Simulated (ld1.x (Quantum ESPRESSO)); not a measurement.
Pseudopotential generation for Th (Z = 90): TM, PBE, scalar-relativistic.

Input for ld1.x (Quantum ESPRESSO) 7.5:

```
&input
   title='Th', zed=90., rel=1, dft='PBE', iswitch=3,
   config='[Rn] 5f0 6d1 7s0 7p0',
   nld=4, rlderiv=4.50, eminld=-7.0, emaxld=5.0, deld=0.02
 /
 &inputp
   pseudotype=2, tm=.true., lloc=-1, rcloc=1.60,
   nlcc=.false.,
   file_pseudopw='Th.UPF', file_wfcaegen='ae.wfc', file_wfcncgen='nc.wfc', file_beta='beta', file_chi='chi'
 /
4
6S  1  0   2.00   0.00  1.90  1.90  0.0
6P  2  1   6.00   0.00  2.65  2.65  0.0
6D  3  2   1.00   0.00  4.15  4.15  0.0
5F  4  3   0.00   0.00  1.65  1.65  0.0
 &test
   configts(1)='5f0 6s2 6p6 6d1 7s0 7p0'
 /
```

Command:

```bash
ld1.x < Th.in > Th.out
```

The program printed (shortened: banner, matrices, multipoles, cross overlaps and the repeated all-electron block are left out):

```
Program LD1 v.7.5
     --------------------------- All-electron run ----------------------------

     Th
     scalar relativistic calculation

     atomic number is 90.00
     dft =PBE   lsd =0 sic =0 latt =0  beta=0.20 tr2=1.0E-14
     Exchange-correlation= PBE
                           (   1   4   3   4   0   0   0)
     mesh =1289 r(mesh) =  99.50325 a.u. xmin = -7.00 dx = 0.01250
     1 Ry =  13.60569312 eV, c = 137.03599908

     n l     nl                  e(Ry)          e(Ha)          e(eV)
     1 0     1S 1( 2.00)     -8091.2184     -4045.6092   -110086.6341
     2 0     2S 1( 2.00)     -1501.7301      -750.8650    -20432.0785
     2 1     2P 1( 6.00)     -1256.2988      -628.1494    -17092.8161
     3 0     3S 1( 2.00)      -377.6354      -188.8177     -5137.9913
     3 1     3P 1( 6.00)      -309.1464      -154.5732     -4206.1505
     4 0     4S 1( 2.00)       -96.2019       -48.1009     -1308.8933
     4 1     4P 1( 6.00)       -73.8207       -36.9104     -1004.3821
     3 2     3D 1(10.00)      -247.9001      -123.9501     -3372.8529
     5 0     5S 1( 2.00)       -22.4850       -11.2425      -305.9235
     5 1     5P 1( 6.00)       -15.6695        -7.8347      -213.1941
     4 2     4D 1(10.00)       -50.6685       -25.3342      -689.3797
     6 0     6S 1( 2.00)        -5.0112        -2.5056       -68.1802
     5 2     5D 1(10.00)        -8.3401        -4.1701      -113.4730
     4 3     4F 1(14.00)       -25.8817       -12.9409      -352.1387
     6 1     6P 1( 6.00)        -3.3240        -1.6620       -45.2258
     5 3     5F 1( 0.00)        -1.9025        -0.9513       -25.8850
     6 2     6D 1( 1.00)        -1.6812        -0.8406       -22.8738
     7 0     7S 1( 0.00)        -1.6070        -0.8035       -21.8644
     7 1     7P 1( 0.00)        -1.1908        -0.5954       -16.2018

     final scf error:  6.9E-15 reached in  27 iterations

     Etot =  -52892.448702 Ry,  -26446.224351 Ha, -719638.425564 eV

     Ekin =   61729.416503 Ry,   30864.708251 Ha,  839871.497599 eV
     Encl = -133317.461928 Ry,  -66658.730964 Ha,-1813876.474932 eV
     Eh   =   19601.229609 Ry,    9800.614804 Ha,  266688.314890 eV
     Exc  =    -905.632885 Ry,    -452.816443 Ha,  -12321.763121 eV

     normalization and overlap integrals

     s(1S/1S) =  1.000000  <r> =   0.0141  <r2> =    0.0003  r(max) =   0.0084
     s(2S/2S) =  1.000000  <r> =   0.0592  <r2> =    0.0042  r(max) =   0.0498
     s(2P/2P) =  1.000000  <r> =   0.0549  <r2> =    0.0037  r(max) =   0.0423
     s(3S/3S) =  1.000000  <r> =   0.1527  <r2> =    0.0267  r(max) =   0.1405
     s(3P/3P) =  1.000000  <r> =   0.1565  <r2> =    0.0284  r(max) =   0.1441
     s(4S/4S) =  1.000000  <r> =   0.3316  <r2> =    0.1240  r(max) =   0.3167
     s(4P/4P) =  1.000000  <r> =   0.3565  <r2> =    0.1442  r(max) =   0.3371
     s(3D/3D) =  1.000000  <r> =   0.1422  <r2> =    0.0236  r(max) =   0.1165
     s(5S/5S) =  1.000000  <r> =   0.6971  <r2> =    0.5428  r(max) =   0.6621
     s(5P/5P) =  1.000000  <r> =   0.7846  <r2> =    0.6905  r(max) =   0.7318
     s(4D/4D) =  1.000000  <r> =   0.3707  <r2> =    0.1581  r(max) =   0.3371
     s(6S/6S) =  1.000000  <r> =   1.5255  <r2> =    2.5925  r(max) =   1.4017
     s(5D/5D) =  1.000000  <r> =   0.9280  <r2> =    0.9778  r(max) =   0.8292
     s(4F/4F) =  1.000000  <r> =   0.3702  <r2> =    0.1610  r(max) =   0.2975
     s(6P/6P) =  1.000000  <r> =   1.8371  <r2> =    3.7715  r(max) =   1.6698
     s(5F/5F) =  1.000000  <r> =   1.4992  <r2> =    2.7028  r(max) =   1.1334
     s(6D/6D) =  1.000000  <r> =   2.5774  <r2> =    7.4953  r(max) =   2.2540
     s(7S/7S) =  1.000000  <r> =   3.3471  <r2> =   12.4169  r(max) =   3.1196
     s(7P/7P) =  1.000000  <r> =   4.0733  <r2> =   18.3795  r(max) =   3.8582

     ------------------------ End of All-electron run ------------------------

     --------------------- Generating NC pseudopotential ---------------------

      Generating local potential from pseudized AE potential:
      Matching radius rcloc =   1.6000

      Local pseudo, rcloc= 1.608 Estimated cut-off energy=     9.19 Ry

      Wfc   6S  rcut= 1.916  Using Troullier-Martins method

      Wfc   6P  rcut= 2.652  Using Troullier-Martins method

      Wfc   6D  rcut= 4.159  Using Troullier-Martins method

      Wfc   5F  rcut= 1.649  Using Troullier-Martins method

     ------------------- End of pseudopotential generation -------------------

     Computing logarithmic derivative in   4.51073

       Warning: n=2, l=0 expected 1 nodes, found 2
       Setting wfc to zero for this iteration
       (This warning will only be printed once per wavefunction)

       Warning: n=3, l=1 expected 1 nodes, found 2
       Setting wfc to zero for this iteration
       (This warning will only be printed once per wavefunction)

     Computing logarithmic derivative in   4.51073
     Computing the partial wave expansion
     R is outside the sphere for l=    0 j= 0.00
     R is outside the sphere for l=    1 j= 0.00
     R is outside the sphere for l=    2 j= 0.00
     R is outside the sphere for l=    3 j= 0.00

     ---------------------- Testing the pseudopotential ----------------------

     Th
     scalar relativistic calculation

     atomic number is 90.00   valence charge is 12.00
     dft =PBE   lsd =0 sic =0 latt =0  beta=0.20 tr2=1.0E-14
     mesh =1289 r(mesh) =  99.50325 xmin = -7.00 dx = 0.01250

     n l     nl             e AE (Ry)        e PS (Ry)    De AE-PS (Ry)
     4 3     5F   1( 0.00)       -1.90252       -1.90250       -0.00001
     1 0     6S   1( 2.00)       -5.01115       -5.01116        0.00001
     2 1     6P   1( 6.00)       -3.32403       -3.32403        0.00000
     3 2     6D   1( 1.00)       -1.68119       -1.68119        0.00000
     2 0     7S   1( 0.00)       -1.60700       -1.60700        0.00000
     3 1     7P   1( 0.00)       -1.19081       -1.19081        0.00000

     eps = 8.9E-16  iter =  6

     Etot =  -52892.448702 Ry,  -26446.224351 Ha, -719638.425564 eV
     Etotps =   -68.915193 Ry,     -34.457596 Ha,    -937.638964 eV

     Ekin =      14.371128 Ry,       7.185564 Ha,     195.529154 eV
     Encl =    -132.468076 Ry,     -66.234038 Ha,   -1802.319987 eV
     Ehrt =      39.483136 Ry,      19.741568 Ha,     537.195427 eV
     Ecxc =      -7.486046 Ry,      -3.743023 Ha,    -101.852844 eV
     Epseu=      17.184666 Ry,       8.592333 Ha,     233.809286 eV

     ---------------------- End of pseudopotential test ----------------------
```

Note: ghost states, extra bound levels that the all-electron valence spectrum of the same l lacks: s at -107.6 eV, p at -24.0 eV. A true bound ghost makes a file unfit for plane-wave use.

Generation and configuration tests took about 6.9 s on one core of a shared server CPU.

Transferability test of the new file with ld1.x, input:

```
&input
   title='Th', zed=90., rel=1, dft='PBE', iswitch=2,
   config='[Rn] 5f0 6d1 7s0 7p0'
 /
 &test
   file_pseudo='Th.UPF', nconf=8,
   configts(1)='5f0 6s2 6p6 6d1 7s0 7p0',
   configts(2)='5f0 6s2 6p6 6d2 7s2 7p0',
   configts(3)='5f0 6s2 6p6 6d2 7s1 7p0',
   configts(4)='5f0 6s2 6p6 6d2 7s0 7p0',
   configts(5)='5f0 6s2 6p6 6d2 7s0 7p1',
   configts(6)='5f0 6s2 6p5 6d2 7s2 7p0',
   configts(7)='5f0 6s2 6p6 6d2 7s1.5 7p0',
   configts(8)='5f0 6s2 6p6 6d1 7s2 7p0'
 /
```

```bash
ld1.x < Th.test.in > Th.test.out
```

Pseudopotential blocks of its output, shortened (energy terms left out; the distinct warnings before each block abridged to one line each):

```
     Warning: n=2, l=0 expected 1 nodes, found 2
     Warning: n=3, l=1 expected 1 nodes, found 2
     ---------------------- Testing the pseudopotential ----------------------

     n l     nl             e AE (Ry)        e PS (Ry)    De AE-PS (Ry)
     4 3     5F   1( 0.00)       -1.90252       -1.90250       -0.00001
     1 0     6S   1( 2.00)       -5.01115       -5.01116        0.00001
     2 1     6P   1( 6.00)       -3.32403       -3.32403        0.00000
     3 2     6D   1( 1.00)       -1.68119       -1.68119        0.00000
     2 0     7S   1( 0.00)       -1.60700       -1.60700        0.00000
     3 1     7P   1( 0.00)       -1.19081       -1.19081        0.00000

     eps = 9.3E-16  iter =  6

     Etot =  -52892.448702 Ry,  -26446.224351 Ha, -719638.425563 eV
     Etotps =   -68.915193 Ry,     -34.457597 Ha,    -937.638972 eV

     ---------------------- End of pseudopotential test ----------------------

          BEWARE! Errors in PS-KS equations
     Warning: n=1, l=0 expected 0 nodes, found 2
     Warning: n=2, l=1 expected 0 nodes, found 1
     Warning: n=3, l=2 expected 0 nodes, found 1
     ---------------------- Testing the pseudopotential ----------------------

     n l     nl             e AE (Ry)        e PS (Ry)    De AE-PS (Ry)
     4 3     5F   1( 0.00)       -0.27963       -0.27963        0.00000
     1 0     6S   1( 2.00)       -3.37263       -2.04086       -1.33177  !
     2 1     6P   1( 6.00)       -1.71462       -3.04884        1.33423  !
     3 2     6D   1( 2.00)       -0.22669       -0.04477       -0.18191  !
     2 0     7S   1( 2.00)       -0.32436       -0.32436        0.00000
     3 1     7P   1( 0.00)       -0.09174       -0.09174        0.00000

     eps = 6.8E-15  iter = 33

     Etot =  -52895.233354 Ry,  -26447.616677 Ha, -719676.312686 eV
     Etotps =   -23.113040 Ry,     -11.556520 Ha,    -314.468924 eV
     dEtot_ae =      -2.784652 Ry
     dEtot_ps =      45.802154 Ry,   Delta E=     -48.586806 Ry

     ---------------------- End of pseudopotential test ----------------------

          BEWARE! Errors in PS-KS equations
     ---------------------- Testing the pseudopotential ----------------------

     n l     nl             e AE (Ry)        e PS (Ry)    De AE-PS (Ry)
     4 3     5F   1( 0.00)       -0.71913       -0.71913        0.00000
     1 0     6S   1( 2.00)       -3.81465       -0.99962       -2.81503  !
     2 1     6P   1( 6.00)       -2.15573       -2.38975        0.23402  !
     3 2     6D   1( 2.00)       -0.63586       -0.58452       -0.05133  !
     2 0     7S   1( 1.00)       -0.69505       -0.69505        0.00000
     3 1     7P   1( 0.00)       -0.40335       -0.40335        0.00000

     eps = 2.1E-17  iter = 31

     Etot =  -52894.727230 Ry,  -26447.363615 Ha, -719669.426515 eV
     Etotps =   -18.201858 Ry,      -9.100929 Ha,    -247.648891 eV
     dEtot_ae =      -2.278528 Ry
     dEtot_ps =      50.713336 Ry,   Delta E=     -52.991863 Ry

     ---------------------- End of pseudopotential test ----------------------

          ---------------------- Testing the pseudopotential ----------------------

     n l     nl             e AE (Ry)        e PS (Ry)    De AE-PS (Ry)
     4 3     5F   1( 0.00)       -1.22170       -1.22907        0.00737  !
     1 0     6S   1( 2.00)       -4.32149       -4.32811        0.00663  !
     2 1     6P   1( 6.00)       -2.65779       -2.66138        0.00360
     3 2     6D   1( 2.00)       -1.09477       -1.09587        0.00110
     2 0     7S   1( 0.00)       -1.10208       -1.10208        0.00000
     3 1     7P   1( 0.00)       -0.75482       -0.98126        0.22645  !

     eps = 8.2E-15  iter = 21

     Etot =  -52893.831816 Ry,  -26446.915908 Ha, -719657.243785 eV
     Etotps =   -70.299027 Ry,     -35.149514 Ha,    -956.466991 eV
     dEtot_ae =      -1.383114 Ry
     dEtot_ps =      -1.383834 Ry,   Delta E=       0.000720 Ry

     ---------------------- End of pseudopotential test ----------------------

          ---------------------- Testing the pseudopotential ----------------------

     n l     nl             e AE (Ry)        e PS (Ry)    De AE-PS (Ry)
     4 3     5F   1( 0.00)       -0.80979       -0.55463       -0.25516  !
     1 0     6S   1( 2.00)       -3.90832       -3.66061       -0.24771  !
     2 1     6P   1( 6.00)       -2.24638       -2.04658       -0.19980  !
     3 2     6D   1( 2.00)       -0.70589       -0.59502       -0.11087  !
     2 0     7S   1( 0.00)       -0.74881       -0.74881        0.00000
     3 1     7P   1( 1.00)       -0.45068       -0.48504        0.03436  !

     eps = 5.3E-15  iter = 45

     Etot =  -52894.432238 Ry,  -26447.216119 Ha, -719665.412950 eV
     Etotps =   -71.069144 Ry,     -35.534572 Ha,    -966.944957 eV
     dEtot_ae =      -1.983536 Ry
     dEtot_ps =      -2.153950 Ry,   Delta E=       0.170414 Ry

     ---------------------- End of pseudopotential test ----------------------

          BEWARE! Errors in PS-KS equations
     ---------------------- Testing the pseudopotential ----------------------

     n l     nl             e AE (Ry)        e PS (Ry)    De AE-PS (Ry)
     4 3     5F   1( 0.00)       -0.96852       -0.96852        0.00000
     1 0     6S   1( 2.00)       -4.06573       -6.68475        2.61902  !
     2 1     6P   1( 5.00)       -2.36695       -4.92060        2.55365  !
     3 2     6D   1( 2.00)       -0.76496       -0.98268        0.21772  !
     2 0     7S   1( 2.00)       -0.77688       -0.77688        0.00000
     3 1     7P   1( 0.00)       -0.44942       -0.44942        0.00000

     eps = 1.5E-16  iter = 40

     Etot =  -52893.203263 Ry,  -26446.601631 Ha, -719648.691887 eV
     Etotps =   -65.960973 Ry,     -32.980487 Ha,    -897.444763 eV
     dEtot_ae =      -0.754561 Ry
     dEtot_ps =       2.954220 Ry,   Delta E=      -3.708781 Ry

     ---------------------- End of pseudopotential test ----------------------

          BEWARE! Errors in PS-KS equations
     ---------------------- Testing the pseudopotential ----------------------

     n l     nl             e AE (Ry)        e PS (Ry)    De AE-PS (Ry)
     4 3     5F   1( 0.00)       -0.49053       -0.49053        0.00000
     1 0     6S   1( 2.00)       -3.58455       -2.89425       -0.69030  !
     2 1     6P   1( 6.00)       -1.92649       -1.86693       -0.05956  !
     3 2     6D   1( 2.00)       -0.42420       -0.13040       -0.29380  !
     2 0     7S   1( 1.50)       -0.50459       -0.50459        0.00000
     3 1     7P   1( 0.00)       -0.24156       -0.24156        0.00000

     eps = 2.0E-15  iter = 44

     Etot =  -52895.026662 Ry,  -26447.513331 Ha, -719673.500502 eV
     Etotps =   -18.007771 Ry,      -9.003885 Ha,    -245.008205 eV
     dEtot_ae =      -2.577960 Ry
     dEtot_ps =      50.907422 Ry,   Delta E=     -53.485383 Ry

     ---------------------- End of pseudopotential test ----------------------

          BEWARE! Errors in PS-KS equations
     ---------------------- Testing the pseudopotential ----------------------

     n l     nl             e AE (Ry)        e PS (Ry)    De AE-PS (Ry)
     4 3     5F   1( 0.00)       -0.81954       -0.81954        0.00000
     1 0     6S   1( 2.00)       -3.91999       -5.75507        1.83507  !
     2 1     6P   1( 6.00)       -2.24935       -4.04122        1.79187  !
     3 2     6D   1( 1.00)       -0.69982       -0.90998        0.21016  !
     2 0     7S   1( 2.00)       -0.74172       -0.74172        0.00000
     3 1     7P   1( 0.00)       -0.43374       -0.43374        0.00000

     eps = 9.0E-15  iter = 43

     Etot =  -52894.777583 Ry,  -26447.388792 Ha, -719670.111605 eV
     Etotps =   -69.313568 Ry,     -34.656784 Ha,    -943.059137 eV
     dEtot_ae =      -2.328881 Ry
     dEtot_ps =      -0.398375 Ry,   Delta E=      -1.930506 Ry

     ---------------------- End of pseudopotential test ----------------------
```
